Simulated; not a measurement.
Values are calculated unless marked as measured or tabulated.
All-electron atom: O4+ in [He] 2s2. Level of theory: non-relativistic Kohn-Sham, r2SCAN, spin-unpolarised, spherical densities, point nucleus; meta-GGA in the generalised Kohn-Sham scheme (a radial shooting solver on a logarithmic mesh with Libxc functionals).

Unscreened Slater integrals over Kohn-Sham orbitals (hartree). Empty in this configuration: 2p.

F0(2s,2s): 0.96719
F0(2s,1s): 1.3512
G0(2s,1s): 0.11669
F0(2s,2p): 1.0023
G1(2s,2p): 0.60305
F0(1s,1s): 4.7505
F0(1s,2p): 1.4494
G1(1s,2p): 0.20513
F0(2p,2p): 1.0551
F2(2p,2p): 0.50059

Run time: the run behind this took 0.03 s of wall time on one thread (processor not recorded).
